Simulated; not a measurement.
Program: an electronic-structure code. Geometries: PBE0-D4/def2-TZVP. ΔE: electronic, gas phase. CBS: MP2 limit from def2 TZ/QZ plus the TZ coupled-cluster correction, frozen cores. Functionals use def2-TZVPP. B3LYP here is the variant with VWN-RPA as its local correlation; programs differ in this. For As, Ge outer-core shells are correlated without core-valence functions, which leaves a few kJ/mol of doubt a bond. Scalar relativity is left out up to krypton. Each species was taken in one conformer, which may not be the lowest.

`B[AsH]C[SiH3]` + `[SiH3][GeH2][SiH3]` → `[BH2][GeH2][SiH3]` + `[SiH3]C[AsH][SiH3]`  (redistribution)

`B[AsH]C[SiH3]`:

Z-matrix (Å, degrees):
```
C
As 1 1.971
Si 1 1.868 2 111.9
H 1 1.091 2 108.3 3 124.3
H 1 1.093 2 105.9 3 -120.6
B 2 1.972 1 104.6 3 61.0
H 2 1.515 1 100.9 3 -43.2
H 3 1.488 1 108.9 2 -60.6
H 3 1.491 1 112.2 2 178.7
H 3 1.487 1 109.7 2 58.1
H 6 1.195 2 119.3 1 39.7
H 6 1.193 2 119.4 1 -150.6
```

`[SiH3][GeH2][SiH3]`:

Cartesian coordinates in Å:
```
Si -1.978 -0.070 0.253
Ge 0.304 -0.063 0.926
Si 1.747 0.118 -0.956
H -2.226 -1.213 -0.665
H -2.293 1.193 -0.466
H -2.881 -0.193 1.427
H 0.555 1.117 1.885
H 0.619 -1.360 1.695
H 3.173 0.126 -0.535
H 1.456 1.376 -1.692
H 1.524 -1.032 -1.872
```

`[BH2][GeH2][SiH3]`:

Cartesian coordinates in Å:
```
B -0.472 -1.814 0.638
Ge -0.728 0.210 0.646
Si 0.865 1.079 -0.916
H 0.325 -2.329 1.363
H -1.058 -2.495 -0.149
H -0.434 0.880 2.001
H -2.117 0.671 0.168
H 0.739 2.558 -1.001
H 2.247 0.739 -0.485
H 0.633 0.500 -2.266
```

`[SiH3]C[AsH][SiH3]`:

Z-matrix (Å, degrees):
```
Si
C 1 1.872
H 1 1.489 2 110.8
H 1 1.487 2 110.0 3 120.4
H 1 1.487 2 109.8 3 -120.1
As 2 1.989 1 111.3 3 -175.9
H 2 1.093 1 109.6 3 -58.5
H 2 1.092 1 110.2 3 60.2
Si 6 2.362 2 96.2 1 -157.2
H 6 1.525 2 96.0 1 -64.4
H 9 1.489 6 111.8 2 45.9
H 9 1.487 6 108.2 2 -73.5
H 9 1.487 6 110.0 2 167.7
```

| level | ΔE (kJ/mol) | difference from CCSD(T)/CBS |
| --- | --- | --- |
| PBE-D4 | 29.1 | 2.9 |
| r2SCAN-D4 | 28.8 | 2.6 |
| PBE0-D4 | 28.5 | 2.3 |
| B3LYP-D4 | 25.6 | -0.6 |
| ωB97X-V | 26.1 | -0.1 |
| r2SCAN | 28.7 | 2.5 |
| PBE0 | 27.9 | 1.7 |
| B3LYP | 24.6 | -1.6 |
| HF/def2-TZVPP | 20.6 | -5.6 |
| MP2/def2-TZVPP | 27.4 | 1.2 |
| CCSD/def2-TZVPP | 26.0 | -0.2 |
| CCSD(T)/def2-TZVPP | 27.4 | 1.2 |
| SCS-MP2/def2-QZVPP | 24.2 | -2.0 |
| HF/CBS(def2) | 20.7 | -5.5 |
| MP2/CBS(def2) | 26.2 | 0.0 |
| CCSD/CBS(def2) | 24.8 | -1.4 |
| CCSD(T)/CBS | 26.2 | 0 |

Largest T1 diagnostic among the species: 0.014.

In def2-TZVPP, CCSD(T) changes the Hartree–Fock value by +6.8 kJ/mol (the triples alone add +1.4 kJ/mol) and MP2 changes it by +6.8 kJ/mol.

CCSD(T)/CBS has its own doubt, a few kJ/mol and more with outer-core shells, so smaller differences from it don't rank the levels.

Wall-clock times of runs on species here (10 to 13 atoms): PBE-D4/def2-TZVPP single point (4 runs), 2.4 to 3.9 s each; r2SCAN-D4/def2-TZVPP single point (4 runs), 4.5 to 7 s each; B3LYP-D4/def2-TZVPP single point (4 runs), 4.7 to 9 s each; MP2/def2-QZVPP single point (4 runs), 22 to 43 s each; PBE0-D4/def2-TZVP relaxation (4 runs), 19 s to 2.7 min each; PBE0-D4/def2-TZVP vibrational analysis (2 runs), 2.2 to 3 min each. They ran on 2 to 4 threads of various Arm Neoverse and Intel Xeon processors (where recorded). Some hosts were shared with other jobs. The program was a development build.
